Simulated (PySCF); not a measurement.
Ranking problems on computed properties.

Each SMILES stands for a single optimised conformer of the isolated species, non-relativistic unless stated; the electronic structure was computed with PySCF and density fitting.

The conformers computed, where there is a choice (atom-mapped SMILES and torsion angles):
- `[CH3:1][O:2][C@@H:3]1[C@@H:4]([Cl:5])[C@H:6]1[O:7][SiH2:8][OH:9]`: C1–O2–C3–C4 154°, C4–C6–O7–Si8 -82°, C6–O7–Si8–O9 51°, H–O9–Si8–O7 39°
- `[CH3:1][C:2](=[O:3])[O:4][Si@H:5]1[CH2:6][C@@H:7]([C:8]#[N:9])[CH2:10]1`: C1–C2–O4–Si5 -179°, C2–O4–Si5–C6 -172°
- `[CH3:1][SiH2:2][N:3]([SiH3:4])[Si@:5]([NH2:6])([OH:7])[SiH3:8]`: C1–Si2–N3–Si4 92°, Si2–N3–Si5–N6 105°, H–N6–Si5–N3 -177°, H–N6–Si5–N3 49°, H–O7–Si5–N3 58°
- `[F:1][CH:2]([F:3])[SiH:4]1[CH2:5][SiH2:6][CH2:7]1`: F1–C2–Si4–C5 42°
- `[CH3:1][CH:2]([CH3:3])[NH2:4]`: H–N4–C2–C1 -179°, H–N4–C2–C1 -60°

The conformers of `CO[C@@]1(C)CO[Si@H](Cl)O1` and `C[C@@H](OC=O)[Si@@H](O)CCl` aren't listed.

Task: Rank by dipole moment, highest first (PBE0/pcSseg-1 at GFN2-xTB geometries).
A. `N[Si@]([SiH3])(O)N([SiH2]C)[SiH3]`
B. `CC(=O)O[Si@H]1C[C@@H](C#N)C1`
C. `Cc1cc([SiH3])c2n[nH]nc2c1`
D. `CO[C@@H]1[C@@H](Cl)[C@H]1O[SiH2]O`

Result: B (3.83 D), A (2.26 D), D (1.93 D), C (0.73 D).

Task: Rank by HOMO energy, highest first (PBE0/pcSseg-1 at GFN2-xTB geometries).
A. `Cc1cc(c2n[nH]nc2c1)[SiH3]`
B. `CO[C@@H]1[C@@H](Cl)[C@H]1O[SiH2]O`
C. `CC(=O)O[Si@H]1C[C@@H](C#N)C1`
D. `Cl[Si@H]1OC[C@@](OC)(C)O1`

Result: A (-6.78 eV), B (-7.36 eV), D (-7.98 eV), C (-8.55 eV).

Task: Give the two extremes of that set in hartree.

Result: `CC(=O)O[Si@H]1C[C@@H](C#N)C1`: -0.314 Eh; `Cc1cc([SiH3])c2n[nH]nc2c1`: -0.249 Eh.

Task: Rank by HOMO–LUMO gap, highest first (PBE0/pcSseg-1 at GFN2-xTB geometries).
A. `C[SiH2]N([SiH3])[Si@](N)(O)[SiH3]`
B. `CO[C@@]1(C)CO[Si@H](Cl)O1`
C. `CO[C@@H]1[C@@H](Cl)[C@H]1O[SiH2]O`
D. `CC(=O)O[Si@H]1C[C@@H](C#N)C1`
E. `C[C@@H](OC=O)[Si@@H](O)CCl`
F. `Cc1cc([SiH3])c2n[nH]nc2c1`

Result: B (8.88 eV), D (8.15 eV), C (7.85 eV), E (7.52 eV), A (7.31 eV), F (5.19 eV).

Task: Give the two extremes of that set in kcal/mol.

Result: `Cc1cc([SiH3])c2n[nH]nc2c1`: 120 kcal/mol; `CO[C@@]1(C)CO[Si@H](Cl)O1`: 205 kcal/mol.

Task: Rank by smallest rotational constant, lowest first (GFN2-xTB).
A. `Clc1cpco1`
B. `[SiH2]1C[SiH](C1)C(F)F`
C. `N#C[SiH3]`
D. `C[SiH2]N([SiH3])[Si@](N)(O)[SiH3]`
E. `CC(C)N`

Result: D (0.611 GHz), B (1.039 GHz), A (1.274 GHz), E (4.709 GHz), C (4.957 GHz).

Task: By how much do the two ends of that ranking differ?

Result: By 4.346 GHz, between `N#C[SiH3]` and `C[SiH2]N([SiH3])[Si@](N)(O)[SiH3]`.

Run times: 10 timed runs behind this (inputs of 6 to 22 atoms) needed 4.4 s to 2.6 min of wall time each (median 61 s), on one thread of various Arm Neoverse and Intel Xeon processors (where recorded). Some hosts were shared with other jobs, which can slow a run.
